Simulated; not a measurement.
Results of a calculation; reference values are marked as such.
Polarisability of neutral nobelium, [Rn] 5f14 7s2, at imaginary frequency. Level of theory: non-relativistic Kohn-Sham, LDA (Slater exchange, Perdew-Wang correlation), spin-polarised, spherical densities, point nucleus; relativity is left out, which matters for an element this heavy (a radial shooting solver on a logarithmic mesh with Libxc functionals). Response by self-consistent Sternheimer equations with the Hartree and adiabatic LDA kernel.

| w (hartree) | alpha1(iw) (bohr^3) | alpha2(iw) (bohr^5) |
|---|---|---|
| 0.00266 | 207.7 | 6324 |
| 0.0143 | 203.9 | 6067 |
| 0.0360 | 184.8 | 5072 |
| 0.0697 | 142.5 | 3672 |
| 0.118 | 91.67 | 2453 |
| 0.186 | 53.13 | 1516 |
| 0.280 | 30.50 | 869.8 |
| 0.413 | 18.34 | 473.7 |
| 0.605 | 11.64 | 249.5 |
| 0.892 | 7.551 | 127.8 |
| 1.35 | 4.755 | 62.92 |
| 2.12 | 2.762 | 28.63 |
| 3.59 | 1.398 | 11.23 |
| 6.94 | 0.5438 | 3.371 |
| 17.5 | 0.1232 | 0.5901 |

Static values: alpha1 = 207.8 bohr^3 (30.80 angstrom^3; uncoupled 398.7), alpha2 = 6334 bohr^5, alpha3 = 147600 bohr^7. C6 = 3510, C8 = 482600, triple-dipole C9 = 526500 atomic units. One-pole (London) frequency 4 C6 / (3 alpha1^2) = 0.108 hartree, against 0.129 for minus the highest occupied eigenvalue. The dipole shielding factor is 0.999, as the force sum rule N/Z = 1.000 demands. Recommended static value: 110 bohr^3 (Schwerdtfeger and Nagle, 2023 table).

Time and hardware: the run behind this took 2 s of wall time on one thread (processor not recorded).
